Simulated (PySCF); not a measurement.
These compounds are isomers of formula C6H9FO2.

A. `COC(C(=O)F)=C(C)C`
B. `InChI=1S/C6H9FO2/c1-6(5(7)8)3-4(6)9-2/h4H,3H2,1-2H3/t4-,6+/m1/s1`
C. `CO[C@@H]1C[C@@H]2O[C@]2(F)C1`

Spectrum 1. 13C{1H} NMR (computed): δ 174.5 (C), 74.4 (CH), 61.2 (CH3), 25.9 (C), 25.7 (CH2), 20.9 (CH3).

Spectrum 2. 13C{1H} NMR (computed): δ 165.2 (C), 163.3 (C), 144.9 (C), 60.9 (CH3), 24.9 (CH3), 24.5 (CH3).

Spectrum 3. 13C{1H} NMR (computed): δ 103.1 (C), 84.1 (CH), 59.9 (CH), 59.0 (CH3), 39.7 (CH2), 35.3 (CH2).

- structure optimised with GFN2-xTB
- PBE0/pcSseg-1 with gauge-including orbitals
- run in PySCF
- no solvent, single conformer, no relativistic terms, rapidly exchanging positions averaged

δ = σ(ref) − σ, references computed at the same level: 13C (σ = 186.93 ppm) against TMS. Splittings of carbon signals by F and P are missing where no couplings were computed. Shifts are as computed. Against solution values, carbons near 30 ppm lie about +3 ppm off and those near 130 ppm about +5 ppm. Of 1211 compounds with measured shifts, 218 miss one by over three times the rms of a fit or turn the order of signals round; such compounds aren't used in these exercises.

**Question.** Which spectrum belongs to which compound?

**Answer.** 1–B, 2–A, 3–C.

- Spectrum 1 (B): 6 13C signals; δC 74.4 is a three-membered-ring carbon; δC 61.2 is a methyl carbon bonded to O.
- Spectrum 2 (A): 6 13C signals; δC 165.2 is a β carbon of a C=C–C=O unit; δC 144.9 is an alkene carbon bearing oxygen.
- Spectrum 3 (C): 6 13C signals; δC 103.1 is an epoxide ring carbon; δC 84.1 is an sp3 CH bonded to O.

Timing: 3 timed runs behind this (PBE0/pcSseg-1 NMR shielding; inputs of 18 atoms) took 33 to 47 s of wall time each, on one thread (processor not recorded).
